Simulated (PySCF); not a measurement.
Compound: C₃H₆ClOSi₂ (doublet state).
Geometry (GFN2-xTB, Å), atoms numbered from 1 in this order:
```
atom  x, y, z in Å
C1    -2.6437    0.9188    0.2258
C2    -2.0219   -0.1163    0.3815
C3    -1.2940   -1.2523    0.5484
Si4    0.4356   -1.4727   -0.1142
Cl5    1.5053   -2.5019    1.2506
O6     1.1322   -0.0401   -0.3709
Si7    1.7199    1.4429   -0.0605
H8    -3.1954    1.8008    0.0925
H9    -1.7836   -2.0737    1.0523
H10    0.5287   -2.1431   -1.4052
H11    2.8809    1.2800    0.8117
H12    0.6604    2.2128    0.5866
H13    2.0713    1.9454   -1.3848
```

The hyperfine couplings belong to this conformer and change with its torsions.

Identity: `C#C[CH][Si@H](Cl)O[SiH3]` [radical].

The calculation used PySCF, UKS B3LYP, pcH-1 on C Cl H O Si, non-relativistic, mean-field spin-orbit, GIAO. The structure is a single GFN2-xTB conformer in the gas phase; no vibrational or solvent corrections. A GFN2-xTB geometry isn't a minimum of the functional, and hyperfine couplings can be far from their values at a DFT geometry. The SCF solution wasn't tested for stability.

Principal values of hyperfine tensors in MHz (contact, dipolar and spin–orbit terms together), for some of the nuclei:

| atom | isotope | A1 | A2 | A3 |
| --- | --- | --- | --- | --- |
| C2 | 13C | -80.28 | -63.00 | -39.27 |
| H9 | 1H | -74.44 | -49.36 | -21.54 |
| C1 | 13C | -0.76 | 9.75 | 124.53 |
| H8 | 1H | -62.38 | -44.33 | -20.20 |
| Si4 | 29Si | 36.15 | 37.60 | 40.83 |
| H10 | 1H | 24.73 | 26.29 | 31.02 |
| Cl5 | 35Cl | 2.60 | 2.72 | 9.00 |
| O6 | 17O | -3.20 | -1.63 | -1.47 |

(1) Split each tensor into its isotropic and traceless parts, and turn a_iso into mT with g = 2.0025.

(2) What spin density at the nucleus of H9 lies behind its contact coupling (g_N = 5.58569)?

(3) C3 (13C, g_N = 1.40482) isn't in the table. Its spin density at the nucleus is 0.05324 bohr⁻³. What is its contact coupling?

(4) Name the largest traceless tensor T of the table and describe it.

(5) What first-order splitting does C2 cause when the field lies along A1, A2 or A3 of its tensor (g taken as isotropic, no quadrupole term)?

## Answers

(1) a_iso is a third of the trace, T = A − a_iso, and a(mT) = a(MHz)/(g × 13.996). The tensors hold a spin–orbit part: the run splits a_iso into a_FC + a_SO, and T includes its anisotropic share.

| atom | a_iso (MHz) | a_FC | a_SO | a_iso (mT) | T1 | T2 | T3 |
| --- | --- | --- | --- | --- | --- | --- | --- |
| C2 | -60.85 | -60.89 | 0.04 | -2.171 | -19.43 | -2.15 | 21.58 |
| H9 | -48.45 | -48.45 | 0.00 | -1.729 | -26.00 | -0.92 | 26.91 |
| C1 | 44.51 | 44.55 | -0.04 | 1.588 | -45.27 | -34.76 | 80.03 |
| H8 | -42.31 | -42.32 | 0.01 | -1.509 | -20.08 | -2.03 | 22.10 |
| Si4 | 38.19 | 38.23 | -0.04 | 1.363 | -2.04 | -0.60 | 2.63 |
| H10 | 27.35 | 27.35 | 0.00 | 0.976 | -2.61 | -1.06 | 3.67 |
| Cl5 | 4.78 | 4.73 | 0.04 | 0.170 | -2.18 | -2.05 | 4.23 |
| O6 | -2.10 | -2.09 | -0.01 | -0.075 | -1.10 | 0.47 | 0.63 |

(2) a_FC = (2μ0/3) gₑ μB g_N μN ρ(0)/(2S·h) = 800.24 MHz × g_N × ρ(0)/(2S), with ρ in bohr⁻³. With a_FC = -48.45 MHz and 2S = 1, ρ(0) = -0.01084 bohr⁻³. In magnitude that is 3.4 % of the 1/π = 0.318 of a free hydrogen atom.

(3) By the same relation, a_FC = 59.9 MHz. The spin–orbit term adds -0.09 MHz. Its full tensor has the principal values 3.44, 4.58, 171.28 MHz.

(4) C1: -45.3, -34.8, 80.0 MHz, rhombic: the two smaller values differ by 13 % of the largest.

(5) 2 lines (I = 1/2), spaced by |A_i|/(g × 13.996): 2.86, 2.25, 1.40 mT along the axes of A1, A2 and A3.

Run time: the PySCF run behind this (13 atoms in its input) took 89 s on one thread of Arm Neoverse V1, with a peak memory of 1 GiB. The host was shared, so the time is rough.
